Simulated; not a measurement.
ZnMe(vinyl) (C₃H₆Zn), relaxed as a singlet with RKS PBE-D4/def2-SVP, starting from the GFN2-xTB geometry. Force threshold 0.02 eV/Å.

Start:

Cartesian coordinates in Å:
```
Zn 0.544 0.201 -0.269
C 0.979 2.193 -0.351
H 0.903 2.651 0.632
H 0.298 2.727 -1.007
H 1.985 2.383 -0.712
C -0.129 -1.689 -0.023
C -1.319 -1.899 0.518
H 0.429 -2.579 -0.302
H -1.970 -1.095 0.837
H -1.720 -2.894 0.678
```

**Question.** Estimate the energy that the relaxation releases and the steps that it takes.

**Answer.** 0.19 eV, in 7 steps; 8.5 s on 4 threads of Arm Neoverse V1 on a shared host. No frequencies were taken in this run, so the end may be a saddle point.

**Question.** Does the start keep its bonding?

**Answer.** By distances, no bond broke or formed. The bond that changes most is Zn1–C2, from 2.04 to 1.94 Å (atoms count from 1).

**Question.** Predict the relaxed structure.

**Answer.** 
```csv
atom,x (Å),y (Å),z (Å)
Zn1,0.4205,0.2941,-0.1819
C2,0.9885,2.1443,-0.3555
H3,0.9497,2.6726,0.6199
H4,0.3425,2.7017,-1.0655
H5,2.0315,2.2096,-0.7300
C6,-0.1602,-1.5454,-0.0004
C7,-1.3429,-1.9245,0.5302
H8,0.5018,-2.3658,-0.3458
H9,-2.0877,-1.2006,0.9094
H10,-1.6437,-2.9862,0.6197
```
Bond lengths: 2 × C–Zn 1.94 Å; 1 × C–C 1.35 Å; 6 × C–H 1.11 Å.
